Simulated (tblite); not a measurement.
Compound: C5H9OSe (doublet state).
SMILES with atom numbers: `[CH2:1][CH2:2][O:3][CH2:4][C:5]([CH3:6])=[Se:7]` (hydrogens: H8, H9 on C1; H10, H11 on C2; H12, H13 on C4; H14, H15, H16 on C6)
Bond orders are those of one Lewis drawing.

Computed with GFN2-xTB (tblite), gas phase: L-BFGS steps from a force-field or distance-geometry start until the largest atomic force falls under 0.01 eV/Å.

Step 77: E = -609.9143 eV
```
atom  x, y, z in Å  |  force x, y, z in eV/Å
C1     -2.5819    0.2805   -0.1666   -0.036  -0.047  -0.014
C2     -1.6793   -0.8834   -0.1848    0.034   0.010  -0.006
O3     -0.3586   -0.6013    0.2695    0.016   0.065   0.004
C4      0.2715    0.4111   -0.4785   -0.005   0.010  -0.011
C5      1.6253    0.7486    0.0542    0.006  -0.028  -0.012
C6      2.3393   -0.3047    0.8092   -0.018  -0.046   0.002
Se7     2.3376    2.3271   -0.2978    0.001  -0.003  -0.009
H8     -3.2527    0.4740   -0.9809    0.024  -0.016   0.057
H9     -2.6059    0.9125    0.6991    0.006   0.038   0.004
H10    -2.0214   -1.6550    0.5245    0.008  -0.010  -0.029
H11    -1.6412   -1.3346   -1.1884    0.018   0.025  -0.010
H12     0.3926    0.0828   -1.5304    0.008   0.008   0.028
H13    -0.3539    1.3178   -0.5065   -0.023  -0.038  -0.002
H14     1.7012   -0.6857    1.6078    0.003   0.028  -0.034
H15     2.5423   -1.1467    0.1428   -0.013   0.009   0.038
H16     3.2776    0.0661    1.2151   -0.031  -0.006  -0.005
```

Step 78: E = -609.9149 eV
```
atom  x, y, z in Å  |  force x, y, z in eV/Å
C1     -2.5824    0.2786   -0.1648   -0.023  -0.064  -0.018
C2     -1.6787   -0.8845   -0.1870    0.049   0.012  -0.008
O3     -0.3567   -0.6023    0.2641    0.014   0.075   0.012
C4      0.2724    0.4129   -0.4810   -0.008   0.015  -0.005
C5      1.6268    0.7479    0.0514    0.004  -0.027  -0.003
C6      2.3359   -0.3044    0.8119    0.002  -0.044  -0.016
Se7     2.3432    2.3245   -0.3007    0.001  -0.003  -0.014
H8     -3.2593    0.4691   -0.9747    0.024  -0.014   0.058
H9     -2.6001    0.9115    0.7002    0.001   0.045   0.007
H10    -2.0180   -1.6581    0.5220    0.010  -0.002  -0.035
H11    -1.6406   -1.3343   -1.1910    0.005   0.025  -0.015
H12     0.3908    0.0902   -1.5346    0.008   0.003   0.023
H13    -0.3500    1.3217   -0.5033   -0.039  -0.042  -0.003
H14     1.6969   -0.6780    1.6129    0.000   0.023  -0.027
H15     2.5358   -1.1502    0.1496   -0.021  -0.001   0.036
H16     3.2766    0.0643    1.2133   -0.026  -0.002   0.010
```

Step 79: E = -609.9164 eV
```
atom  x, y, z in Å  |  force x, y, z in eV/Å
C1     -2.5811    0.2736   -0.1596    0.004  -0.088  -0.015
C2     -1.6754   -0.8879   -0.1942    0.069   0.012  -0.011
O3     -0.3500   -0.6076    0.2481    0.003   0.085   0.025
C4      0.2738    0.4186   -0.4866   -0.009   0.024   0.004
C5      1.6307    0.7454    0.0434    0.004  -0.015   0.018
C6      2.3271   -0.3034    0.8192    0.034  -0.039  -0.051
Se7     2.3601    2.3156   -0.3120   -0.003  -0.005  -0.027
H8     -3.2745    0.4549   -0.9568    0.012  -0.002   0.052
H9     -2.5832    0.9097    0.7030   -0.007   0.048   0.006
H10    -2.0098   -1.6674    0.5119    0.022   0.013  -0.042
H11    -1.6415   -1.3333   -1.2003   -0.013   0.030  -0.024
H12     0.3854    0.1148   -1.5458    0.002  -0.011   0.013
H13    -0.3443    1.3304   -0.4895   -0.062  -0.050  -0.008
H14     1.6863   -0.6520    1.6290   -0.002   0.011  -0.012
H15     2.5139   -1.1633    0.1719   -0.035  -0.011   0.034
H16     3.2749    0.0609    1.2066   -0.018  -0.003   0.037
```

Step 80: E = -609.9181 eV
```
atom  x, y, z in Å  |  force x, y, z in eV/Å
C1     -2.5785    0.2671   -0.1530    0.026  -0.087  -0.006
C2     -1.6703   -0.8918   -0.2025    0.067   0.009  -0.013
O3     -0.3421   -0.6133    0.2315   -0.006   0.079   0.034
C4      0.2748    0.4251   -0.4915   -0.005   0.027   0.009
C5      1.6346    0.7423    0.0349    0.008   0.011   0.028
C6      2.3182   -0.3024    0.8266    0.056  -0.022  -0.062
Se7     2.3781    2.3053   -0.3267   -0.009  -0.014  -0.037
H8     -3.2885    0.4389   -0.9366   -0.009   0.011   0.038
H9     -2.5642    0.9098    0.7048   -0.009   0.035  -0.001
H10    -2.0011   -1.6785    0.4981    0.039   0.021  -0.038
H11    -1.6430   -1.3308   -1.2117   -0.018   0.037  -0.030
H12     0.3786    0.1427   -1.5570   -0.008  -0.023   0.011
H13    -0.3412    1.3380   -0.4722   -0.072  -0.051  -0.014
H14     1.6755   -0.6217    1.6466    0.004   0.001  -0.001
H15     2.4877   -1.1789    0.1979   -0.042  -0.018   0.027
H16     3.2739    0.0572    1.1991   -0.022  -0.016   0.054
```

Task: Estimate the geometry and energy of step 81. (The exact step hangs on the optimiser's Hessian estimate; all steps are aligned on step 80, rigid shifts and turns removed.)

Result: E = -609.9203 eV, largest force 0.086 eV/Å
```
atom  x, y, z in Å  |  force x, y, z in eV/Å
C1     -2.5757    0.2569   -0.1431    0.040  -0.045   0.008
C2     -1.6620   -0.8962   -0.2128    0.038   0.004  -0.016
O3     -0.3326   -0.6180    0.2127   -0.014   0.044   0.045
C4      0.2758    0.4335   -0.4972    0.004   0.025   0.020
C5      1.6397    0.7384    0.0246    0.015   0.043   0.031
C6      2.3079   -0.3014    0.8348    0.052  -0.003  -0.063
Se7     2.3994    2.2922   -0.3453   -0.009  -0.016  -0.047
H8     -3.3056    0.4170   -0.9094   -0.039   0.021   0.021
H9     -2.5392    0.9136    0.7046   -0.007  -0.002  -0.019
H10    -1.9891   -1.6928    0.4786    0.063   0.018  -0.024
H11    -1.6446   -1.3252   -1.2268   -0.008   0.046  -0.032
H12     0.3694    0.1755   -1.5693   -0.017  -0.034   0.006
H13    -0.3390    1.3460   -0.4512   -0.072  -0.040  -0.024
H14     1.6618   -0.5837    1.6657    0.014  -0.010   0.015
H15     2.4544   -1.1981    0.2305   -0.040  -0.020   0.014
H16     3.2719    0.0514    1.1919   -0.019  -0.032   0.065
```

The energy changes by -0.0022 eV. The first-order estimate −F·Δx gives -0.0031 eV and the mean of the old and new forces, exact on a quadratic surface, -0.0022 eV. The step makes an angle of 83° with the force vector and moves no atom by more than 0.050 Å.

The cost below is that of the whole relaxation. The run took 0.87 s of wall time on Arm Neoverse V2, one thread, shared host with 96 logical CPUs at a one-minute load of 57.
